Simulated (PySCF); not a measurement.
Computed vibrations of [RaOF]−

[RaOF]− (singlet). PySCF 2.14.0, RKS PBE0, Ra CRENBL with ECP78, O def2-SVP, F def2-SVP; non-relativistic Hamiltonian with scalar-relativistic core potentials where named; density fitting; no spin-orbit coupling. Central differences of gradients.

```xyz
3

Ra    0.0319    0.0000   -0.1856
O     1.7984    0.0000    1.1537
F    -1.8942    0.0000    1.2364
```

Run from Python with OMP_NUM_THREADS=2. Where DIIS fails, smearing, a level shift and second-order steps follow.
It took 11 s on 2 threads of Arm Neoverse V2 (shared host).

**Question.** What are the harmonic wavenumbers and infrared intensities?

**Answer.** Modes are labelled in Cs; negative numbers are unstable modes, those under 60 cm⁻¹ near the noise; a finer grid moves soft modes by up to 10 cm⁻¹.
```tsv
cm⁻¹	km/mol	symmetry
117	11.7	a'
373	108.9	a'
519	75.0	a'
```

**Question.** Is this a minimum?

**Answer.** Yes. Ideal gas at 298.15 K and 1 bar: S = 305.2 J/(mol K), Cp = 52.8 J/(mol K), H − H(0 K) = 13.2 kJ/mol (rigid rotor, harmonic modes, spin degeneracy alone).
